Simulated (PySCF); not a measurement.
A PySCF script (with the pyscf-properties extension) for the NMR shieldings of SMILES CC[SiH2][NH][GeH3], C2H11GeNSi, on a GFN2-xTB geometry:

```python
import basis_set_exchange as bse
import numpy as np
from pyscf import gto, dft
from pyscf.prop import nmr

atoms = """
C    -2.511116   -0.059476    0.239839
C    -1.017320    0.166992    0.423245
Si    0.048936   -1.078119   -0.530390
N     1.696769   -0.630278   -0.233416
Ge    2.359589    1.033692    0.053362
H    -2.785937    0.028796   -0.808871
H    -3.092800    0.667267    0.805584
H    -2.789949   -1.055287    0.577815
H    -0.764190    1.180011    0.097518
H    -0.773695    0.114594    1.486261
H    -0.104086   -2.448730   -0.025918
H    -0.290789   -1.033025   -1.964436
H     2.371504   -1.307179   -0.550035
H     1.822505    1.548483    1.350633
H     1.973995    1.982230   -1.046306
H     3.848983    0.898972    0.113706
"""
names = dict.fromkeys(["C", "Si", "N", "Ge", "H"], "pcSseg-1")
basis = {el: gto.basis.parse(bse.get_basis(n, elements=[el], fmt="nwchem")) for el, n in names.items()}
mol = gto.M(atom=atoms, basis=basis, charge=0, verbose=0)
mf = dft.RKS(mol, xc="PBE0")
mf.grids.level = 2
mf.grids.alignment = dft.numint.BLKSIZE   # the property module wants whole blocks of grid points
mf.conv_tol = 1e-9
mf.kernel()

calc = nmr.RKS(mf)   # GIAO
C = mf.mo_coeff
Co = C[:, mf.mo_occ > 0]
resp = mf.gen_response(singlet=True, hermi=2)
def vind(x):   # induced exchange potential for any number of trial vectors
    d = np.einsum("pi,xij,qj->xpq", C, 2 * x.reshape(-1, C.shape[1], Co.shape[1]), Co, optimize=True)
    return np.einsum("xpq,pi,qj->xij", resp(d - d.transpose(0, 2, 1)), C, Co, optimize=True).ravel()
mo1, _ = nmr.rhf.solve_mo1(calc, with_cphf=vind)
sigma = calc.kernel(mo1)
for i, s in enumerate(sigma):   # ppm
    print("%2d %-2s %9.2f" % (i, mol.atom_pure_symbol(i), np.trace(s) / 3))
```

Task: What are the results?

Result: 
```
 0 C     178.03
 1 C     178.76
 2 Si    372.62
 3 N     280.51
 4 Ge   1482.30
 5 H      30.75
 6 H      30.24
 7 H      30.79
 8 H      30.67
 9 H      30.63
10 H      26.81
11 H      26.78
12 H      32.82
13 H      27.34
14 H      27.17
15 H      27.40
```

These numbers come from an equivalent density-fitted implementation of the same equations, which agrees with the script to about 0.01 ppm for H and up to a few tenths of a ppm for heavy atoms, so last digits may differ.

Relativistic effects, spin–orbit coupling among them, are left out; they matter for Ge and for the light atoms bonded to it.

Size and cost of the density-fitted run: 171 basis functions, 76 s wall time (68 s CPU) on 1 thread of an Intel Xeon, shared host; peak memory 0.74 GiB.
